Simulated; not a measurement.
`O=C(O)c1ccccc1` and `BN([SiH2]Cl)c1ccccc1` differ in one atom or group.

PBE0-D4/def2-TZVP geometries, multiplicity 1. Each molecule was computed in one conformer, which needn't be the lowest.

| property | `O=C(O)c1ccccc1` |
| --- | --- |
| LUMO energy (ωB97M-V/def2-TZVPP) / eV | 0.56 |
| HOMO energy (B3LYP/def2-TZVPP) / eV | -7.44 |
| HOMO–LUMO gap (B3LYP/def2-TZVPP) / eV | 5.77 |
| size of the dipole moment (ωB97M-V/def2-TZVPP) / D | 2.01 |
| size of the dipole moment (B3LYP/def2-TZVPP) / D | 2.07 |
| HOMO energy (ωB97M-V/def2-TZVPP) / eV | -9.74 |

(1) Give the same properties after the change, and the shifts. (An estimate is asked.)

Results:

(1) The program gave:
```csv
property,`BN([SiH2]Cl)c1ccccc1`,shift
LUMO energy (ωB97M-V/def2-TZVPP) / eV,1.09,0.53
HOMO energy (B3LYP/def2-TZVPP) / eV,-7.02,0.42
HOMO–LUMO gap (B3LYP/def2-TZVPP) / eV,6.04,0.27
size of the dipole moment (ωB97M-V/def2-TZVPP) / D,1.42,-0.59
size of the dipole moment (B3LYP/def2-TZVPP) / D,1.43,-0.64
HOMO energy (ωB97M-V/def2-TZVPP) / eV,-9.31,0.43
```

With PBE0 the HOMO rises by 0.42 eV and the LUMO rises by 0.69 eV, so the gap widens by about 0.27 eV. PBE moves the HOMO by 0.19 eV and ωB97M-V by 0.43 eV. Dipoles are sizes alone; their direction can turn.

B3LYP here is the variant with VWN-RPA as its local correlation; programs differ in this.

Positive LUMOs are unbound, so they and the gaps depend on the basis.

Wall-clock times of runs on species here (15 to 19 atoms): B97M-V/def2-TZVPP single point (2 runs), 5 to 6.5 s each on one NVIDIA H100 GPU, with 2 to 4 threads; PBE0-D4/def2-TZVP vibrational analysis, 4.2 min on one NVIDIA H100 GPU, with 2 threads. The processor was AMD EPYC 7R13. The hosts and some GPUs were shared, and the program was a development build.
